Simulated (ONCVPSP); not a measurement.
**Cutoff test, copper (Cu), ONCV**

- Element: Cu (Z = 29)
- Generator: ONCVPSP 4.0.1
- Type: optimised norm-conserving Vanderbilt (ONCV)
- Functional: PBE
- Relativity: scalar-relativistic
- Frozen core: [Ar]
- Valence charge: 11
- Reference configuration: 3d10 4s1
- Partial waves: 4s: rc 2.40 bohr, ncon 4, nbas 8, qcut 3 1/bohr, 2 projectors, debl 1.3 Ha; p scattering state at 0.34 Ha: rc 2.10 bohr, ncon 3, nbas 6, qcut 4.5 1/bohr, 2 projectors, debl 0.8 Ha; 3d: rc 0.85 bohr, ncon 5, nbas 9, qcut 14.8 1/bohr, 1 projector
- Local potential: polynomial inside 0.65 bohr (lpopt 5, dvloc0 4 Ha)
- Core correction: Teter function, fcfact 5.5, rcfact 1.65

Question: For each optimised wave give the share of its norm inside rc, the residual kinetic energy above qcut (Ha) and the cutoffs (Ha) for errors of 10, 1, 0.1 and 0.01 mHa per electron.

Answer:

| wave | norm inside rc | residual KE | 10 mHa | 1 mHa | 0.1 mHa | 0.01 mHa |
| --- | --- | --- | --- | --- | --- | --- |
| 4s | 0.383 | 5.7e-04 | 2.2 | 4.1 | 16.9 | 29.8 |
| s projector 2 | 0.130 | 2.9e-03 | 3.7 | 5.7 | 17.8 | 33.1 |
| p projector 1 | 0.121 | 2.4e-06 | 1.3 | 4.8 | 7.3 | 9.1 |
| p projector 2 | 0.255 | 1.2e-04 | 4.4 | 6.4 | 14.9 | 40.1 |
| 3d | 0.491 | 1.7e-03 | 93.8 | 139.1 | 382.9 | not reached |

The occupied waves need 139 Ha and 383 Ha for 1 and 0.1 mHa. Note: ghosts flagged at negative energy: s at -223.5 eV, p at -4.3 eV; no localised positive-energy state flagged. A true bound ghost makes a file unfit for plane-wave use. 2 of 4 tests not solved or not reliable.

The ONCVPSP run behind this needed 2.7 s of wall time on one thread (processor not recorded).
